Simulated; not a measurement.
Total energies of cis-TiCl2(guanMe)2 (C₁₀H₂₄Cl₂N₆Ti) from the program at PBE0-D4/def2-TZVP, gas phase (1 Eh = 27.2114 eV = 2625.5 kJ/mol). The reference geometry is relaxed at r2SCAN-D4/def2-SVP.

```
                 state   geometry  energy (Eh)
      charge 0 singlet  reference  -2493.07639
      charge 1 doublet  reference  -2492.80867
free Ti atom (triplet)          –   -849.14317
free Cl atom (doublet)          –   -459.99739
 free N atom (quartet)          –    -54.54382
 free C atom (triplet)          –    -37.80537
 free H atom (doublet)          –     -0.50104
```

Single mean-field runs in def2-TZVP are fitted with def2-universal-jkfit.

(1) Work out the vertical ionisation energy to the doublet.

(2) What is the binding energy per atom against free atoms?

(1) E(charge 1 doublet) − E(charge 0 singlet) = -2492.80867 − (-2493.07639) = 0.26772 Eh = 7.29 eV. For comparison, −ε of the highest occupied level is 6.01 eV at this level, 1.28 eV less.

(2) Atoms: 1 × (-849.14317) + 2 × (-459.99739) + 6 × (-54.54382) + 10 × (-37.80537) + 24 × (-0.50104) = -2486.47953 Eh. Binding: -2486.47953 − (-2493.07639) = 6.59686 Eh = 179.51 eV, or 4.17 eV for each of 43 atoms (no zero-point energy, no counterpoise term).

Of two timed runs behind this (PBE0-D4/def2-TZVP single point; inputs of 43 atoms), the shorter took 5.5 s of wall time and the longer 13 s, on one NVIDIA H100 GPU, with 2 threads of AMD EPYC 7R13. The hosts and some GPUs were shared, and the program was a development build.
